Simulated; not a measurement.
Consider the formal exchange of groups at a C–C bond: `C=CCCO` + `FBF` → `C=CCB(F)F` + CH₃OH.

Gas-phase electronic energies from the program, PBE0-D4/def2-TZVP geometries. CCSD(T)/CBS is the MP2 limit (def2-TZVPP, def2-QZVPP) plus CCSD(T) − MP2 in def2-TZVPP, frozen cores. This one scheme is used for every species. Each species was taken in one conformer, which may not be the lowest.

`C=CCCO`:

Z-matrix (Å, degrees):
```
C
C 1 1.498
C 1 1.516 2 114.9
H 1 1.098 2 108.8 3 -123.0
H 1 1.096 2 108.9 3 122.3
C 2 1.328 1 126.5 3 14.1
H 2 1.088 1 115.3 3 -166.1
O 3 1.410 1 112.7 2 65.4
H 3 1.092 1 109.6 2 -176.7
H 3 1.100 1 110.1 2 -59.3
H 6 1.083 2 121.0 1 179.4
H 6 1.086 2 122.6 1 0.5
H 8 0.962 3 107.6 1 -50.2
```

`FBF`:

Z-matrix (Å, degrees):
```
B
F 1 1.313
F 1 1.313 2 118.1
H 1 1.191 2 121.0 3 180.0
```

`C=CCB(F)F`:

Z-matrix (Å, degrees):
```
C
C 1 1.493
B 1 1.564 2 115.0
H 1 1.102 2 109.8 3 118.3
H 1 1.094 2 111.4 3 -125.4
C 2 1.325 1 124.8 3 121.2
H 2 1.088 1 116.2 3 -57.8
F 3 1.322 1 121.2 2 -160.1
F 3 1.321 1 122.5 2 21.7
H 6 1.083 2 121.4 1 -179.1
H 6 1.086 2 121.6 1 0.8
```

CH₃OH:

Z-matrix (Å, degrees):
```
C
O 1 1.409
H 1 1.097 2 112.4
H 1 1.090 2 107.0 3 -118.5
H 1 1.097 2 112.4 3 123.0
H 2 0.959 1 108.5 3 -61.6
```

```
    species  HF/CBS(def2) energy (Eh)
   `C=CCCO`                -231.06526
      `FBF`                -224.37786
`C=CCB(F)F`                -340.35642
      CH₃OH                -115.10180
```

Q: Work out ΔE.

A: ΔE = (-340.35642) + (-115.10180) − (-231.06526) − (-224.37786) = -0.01510 Eh = -39.6 kJ/mol. CCSD(T)/CBS gives -31.8 kJ/mol.

Largest T1 diagnostic among the species: 0.013.

The D4 term adds +4.4 kJ/mol with B3LYP and +2.3 kJ/mol with PBE0; it sums over pairs of atoms, weighted by their polarisabilities, and B3LYP, whose exchange is more repulsive, gets the larger term. In def2-TZVPP, CCSD(T) changes the Hartree–Fock value by +8.9 kJ/mol (the triples alone add +2.0 kJ/mol) and MP2 changes it by +10.8 kJ/mol.

B3LYP here is the variant with VWN-RPA as its local correlation; programs differ in this.

Wall-clock times of runs on species here (4 to 13 atoms): PBE0-D4/def2-TZVPP single point (4 runs), 0.6 to 2.8 s each on 2 to 4 threads; PBE0-D4/def2-TZVP relaxation (4 runs), 5.5 to 41 s each on 2 to 4 threads; MP2/def2-QZVPP single point (2 runs), 12 to 35 s each on 4 threads; PBE0-D4/def2-TZVP vibrational analysis (3 runs), 14 to 80 s each on 2 to 4 threads; CCSD(T)/def2-TZVPP single point (4 runs), 4.1 s to 3.7 min each on 2 to 4 threads; CCSD(T)/def2-QZVPP single point (2 runs), 46 to 87 s each on 2 threads. They ran on AMD EPYC 9R45 or Arm Neoverse V1 (where recorded). Some hosts were shared, and the program was a development build.
